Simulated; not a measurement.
Compare A (`[CH3][Ga]([SH])[CH2]F`) with its isomer B (`C[CH2][Ga]([F])[SH]`).

Calculated with an electronic-structure code (gas phase, PBE0-D4/def2-TZVP geometries, no zero-point term in ΔE). CCSD(T)/CBS adds triple-zeta CCSD(T) − MP2 to the extrapolated MP2 energy (def2 sets, frozen cores). Functionals use def2-TZVPP. B3LYP here is the variant with VWN-RPA as its local correlation; programs differ in this. For Ga outer-core shells are correlated without core-valence functions, which leaves a few kJ/mol of doubt a bond. Scalar relativity is left out up to krypton. Each species was taken in one conformer, which may not be the lowest.

(1) Which is lower in electronic energy at CCSD(T)/CBS, and by how much? (Best estimate.)

(2) Give E(B) − E(A) in kcal/mol with B2PLYP, B3LYP, CCSD/def2-TZVPP, MP2/def2-TZVPP, ωB97M-V, B3LYP-D4, PBE-D4. (Estimate.)

Largest T1 diagnostic: 0.013.

## Answers

(1) The calculation gave: B, by 39.1 kcal/mol.

(2) The program gave: B2PLYP -39.0, B3LYP -37.3, CCSD/def2-TZVPP -39.1, MP2/def2-TZVPP -41.1, ωB97M-V -37.8, B3LYP-D4 -37.6, PBE-D4 -36.6. None reverses the order clearly.

From PBE to PBE0 (25 % exact exchange), in def2-TZVPP and without D4, E(B) − E(A) moves by −0.9 kcal/mol.

Wall times of runs on species here (11 atoms): PBE-D4/def2-TZVPP single point (2 runs), 2.8 to 3.9 s each; CCSD(T)/def2-TZVPP single point (2 runs), 4.8 to 6.3 min each. They ran on 4 threads of Arm Neoverse V1 or Arm Neoverse V2. The hosts were shared with other jobs. The program was a development build.
